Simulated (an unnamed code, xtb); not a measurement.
# Two isomers of C2H4F3Si

Structure a: `[CH2]C[Si](F)(F)F`, a doublet. Structure b: `C[CH][Si](F)(F)F`, a doublet. Both are isolated molecules in the gas phase, relaxed with PBE0-D3(BJ)/def2-SVP; the shapes shown needn't be the lowest conformers.

a (Å):

```xyz
10

C    -0.8729    0.9250   -1.1600
C     0.3326    0.1890   -1.6130
F    -0.6321   -2.3059   -0.6102
F     1.9139   -2.1318   -0.9859
F     0.8151   -0.8876    0.9884
Si    0.6137   -1.2981   -0.5486
H    -1.8650    0.6299   -1.5076
H    -0.8048    1.6535   -0.3497
H     0.2394   -0.1674   -2.6536
H     1.2458    0.8068   -1.5582
```

b (Å):

```xyz
10

C    -2.0664    0.8129   -0.2611
C    -1.2167   -0.3410   -0.6549
F    -1.8776   -1.7531    1.6798
F     0.5123   -2.1218    0.7629
F    -1.4780   -3.1792   -0.4403
Si   -1.0105   -1.8521    0.3323
H    -2.8417    1.0117   -1.0236
H    -2.5682    0.6607    0.7044
H    -1.4683    1.7403   -0.1950
H    -0.6826   -0.2620   -1.6101
```

Runs give these differences E(b) − E(a): GFN2-xTB −38.8 kJ/mol; HF/STO-3G −16.4 kJ/mol (at GFN2-xTB geometries); r2SCAN-D4/def2-SVP −15.4 kJ/mol (at GFN2-xTB geometries).

Problem. Estimate E(b) − E(a) at the level CCSD(T)/def2-SVP + ΔMP2/def2-TZVPP.

Solution. Calculated at CCSD(T)/def2-SVP + ΔMP2/def2-TZVPP: E(b) − E(a) = −11.3 kJ/mol, so structure b lies lower.

Level by level:

```
                             level              geometry  E(b) − E(a) (kJ/mol)  departure from the last row (kJ/mol)  job, with rough time for the two
                          GFN2-xTB              GFN2-xTB                   −38.8                                 −27.5                      optimisation
                         HF/STO-3G              GFN2-xTB                   −16.4                                  −5.1              single point, 0.44 s
                r2SCAN-D4/def2-SVP              GFN2-xTB                   −15.4                                  −4.1               single point, 8.1 s
              PBE0-D3(BJ)/def2-SVP  PBE0-D3(BJ)/def2-SVP                   −15.3                                  −4.0             optimisation, 2.7 min
                       HF/def2-SVP  PBE0-D3(BJ)/def2-SVP                   −18.3                                  −7.0           part of the CCSD(T) run
                      MP2/def2-SVP  PBE0-D3(BJ)/def2-SVP                   −14.2                                  −2.9           part of the CCSD(T) run
                  CCSD(T)/def2-SVP  PBE0-D3(BJ)/def2-SVP                   −15.4                                  −4.1                      single point
CCSD(T)/def2-SVP + ΔMP2/def2-TZVPP  PBE0-D3(BJ)/def2-SVP                   −11.3                                                   single point, 2.8 min
```

As drawn, both hold the same kinds of bond in the same numbers. Structure a has 0 methyl groups, b 1.

None of the levels shown reverses the order. The largest departure from CCSD(T)/def2-SVP + ΔMP2/def2-TZVPP is that of GFN2-xTB, 27.5 kJ/mol. The last row adds to CCSD(T) the change of the MP2 difference between the two basis sets, here +4.1 kJ/mol.

With harmonic frequencies from PBE0-D3(BJ)/def2-SVP (ideal gas, rigid rotor, one conformer each, 400 K, 1 atm): on the last row, ΔE + ΔZPE = −8.1 kJ/mol. A mode under 50 cm⁻¹ makes harmonic enthalpies and free energies unreliable, so none is given.

Open shells are spin-unrestricted. The correlated steps freeze 10 core orbitals. Codes used: unnamed code, xtb 6.7.1; the last row on 2 threads of Arm Neoverse V1 on a shared host.
